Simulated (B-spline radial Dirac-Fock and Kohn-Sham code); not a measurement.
**Binding energies of Rn⁵⁺ at several levels of theory**

System: Rn⁵⁺, [Xe] 4f14 5d10 6s2 6p1.

The density-functional columns are spherical, spin-unpolarised Dirac-Kohn-Sham results without Breit or QED terms: −ε is minus the orbital energy of the initial state and ΔSCF the difference of two total energies. The reference in the last column comes from multi-electron Dirac-Fock with separately optimised hole states, Breit and Lamb-shift corrections added in first order. All numbers are from an atomic code on a B-spline grid, in eV; a selection of levels is shown. For the 1s level of heavy atoms much of the gap between ΔSCF and the reference is the Breit and QED part, -581.7 eV here; for other levels the error of the functional can be larger.

```
level   PBE −ε  PBE ΔSCF   LDA −ε  LDA ΔSCF  Dirac-Fock
    K  98413.2   99109.5  98338.7   99032.3     98459.3
   L1  17951.7   18084.7  17940.1   18073.5     18122.0
   L2  17283.8   17456.6  17278.2   17451.2     17397.1
   L3  14533.3   14673.1  14530.6   14670.6     14678.2
   M1   4445.2    4487.0   4442.2    4484.1      4549.7
   M2   4139.9    4185.0   4138.7    4183.9      4224.3
   M3   3517.8    3557.6   3517.4    3557.3      3603.4
   M4   3018.7    3066.3   3019.0    3066.7      3081.3
   M5   2888.4    2934.2   2888.8    2934.6      2953.3
   N1   1103.0    1123.4   1101.5    1122.0      1164.9
   N2    968.0     988.4    967.3     987.8      1021.1
   N3    811.6     830.7    810.9     830.0       863.8
   N4    592.3     611.3    592.2     611.3       631.4
   N5    563.1     581.8    563.1     581.8       602.1
   N6    276.8     295.6    277.3     296.2       296.3
   N7    269.8     288.4    270.3     288.9       289.5
   O1    257.3     269.0    257.6     269.3       281.3
   O2    208.3     219.6    208.7     220.0       227.1
   O3    175.4     186.0    175.6     186.2       194.4
   O4    104.7     114.2    104.9     114.5       113.5
   O5    100.2     109.5    100.3     109.7       109.1
   P1    73.19     79.58    73.73     80.17       77.03
 P2,3    55.67     61.15    56.16     61.64       60.41
```

Q: Order the estimates of the K (1s) level by their distance from the Dirac-Fock value, nearest first.
A. PBE ΔSCF
B. LDA −ε
C. LDA ΔSCF
D. PBE −ε

A: D (46.0 eV), B (120.6 eV), C (573.0 eV), A (650.2 eV).

An eigenvalue near the reference for a deep level is a cancellation of errors: it lacks relaxation, carries self-interaction and omits Breit and QED terms.

Values without a named source are computed, but for edge energies of neutral atoms, which are taken from tables.

Cost: one of the runs behind this took 20 s (wall time) on one thread of Arm Neoverse N1. The host was shared, so the time is rough.
